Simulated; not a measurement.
Isolated molecules relaxed with PBE0-D4/def2-TZVP; ΔE leaves out vibrations. CCSD(T)/CBS adds triple-zeta CCSD(T) − MP2 to the extrapolated MP2 energy (def2 sets, frozen cores). DFT in def2-TZVPP. B3LYP here is the variant with VWN-RPA as its local correlation; programs differ in this. One conformer a species, not always the lowest.

Consider the ligand exchange at the Si–N bond: `C=N/C=N/[SiH3]` + `O[SiH2][SiH3]` → `[SiH3]O[SiH2][SiH3]` + `C=NC=N`.

| level | ΔE (kJ/mol) | difference from CCSD(T)/CBS |
| --- | --- | --- |
| PBE-D4 | -54.7 | 12.9 |
| r2SCAN-D4 | -61.7 | 5.9 |
| PBE0-D4 | -60.4 | 7.2 |
| B3LYP-D4 | -66.2 | 1.4 |
| ωB97X-V | -64.4 | 3.2 |
| ωB97M-V | -64.0 | 3.6 |
| B2PLYP | -64.8 | 2.8 |
| PBE | -53.1 | 14.5 |
| r2SCAN | -61.2 | 6.4 |
| PBE0 | -58.8 | 8.8 |
| B3LYP | -63.6 | 4.0 |
| HF/def2-TZVPP | -77.3 | -9.7 |
| MP2/def2-TZVPP | -64.2 | 3.4 |
| SCS-MP2/def2-TZVPP | -68.2 | -0.6 |
| CCSD/def2-TZVPP | -70.5 | -2.9 |
| CCSD(T)/def2-TZVPP | -68.6 | -1.0 |
| HF/def2-QZVPP | -78.3 | -10.7 |
| MP2/def2-QZVPP | -63.9 | 3.7 |
| SCS-MP2/def2-QZVPP | -67.9 | -0.3 |
| HF/CBS(def2) | -78.4 | -10.8 |
| MP2/CBS(def2) | -63.2 | 4.4 |
| CCSD/CBS(def2) | -69.5 | -1.9 |
| CCSD(T)/CBS | -67.6 | 0 |

Largest T1 diagnostic among the species: 0.015.

From PBE to PBE0 (25 % exact exchange), in def2-TZVPP and without D4, ΔE moves by −5.7 kJ/mol. In def2-TZVPP, CCSD(T) changes the Hartree–Fock value by +8.7 kJ/mol (the triples alone add +1.9 kJ/mol) and MP2 changes it by +13.2 kJ/mol.

CCSD(T)/CBS has its own doubt, a few kJ/mol and more with outer-core shells, so smaller differences from it don't rank the levels.

Wall times of runs on species here (8 to 12 atoms): PBE-D4/def2-TZVPP single point (4 runs), 2 to 2.8 s each; B3LYP-D4/def2-TZVPP single point (4 runs), 2.9 to 4.1 s each; MP2/def2-QZVPP single point (4 runs), 11 to 20 s each; PBE0-D4/def2-TZVP vibrational analysis (3 runs), 77 s to 2.3 min each. They ran on 2 to 4 threads of AMD EPYC 7R13 or Arm Neoverse V1 (where recorded). Some hosts were shared with other jobs. The program was a development build.
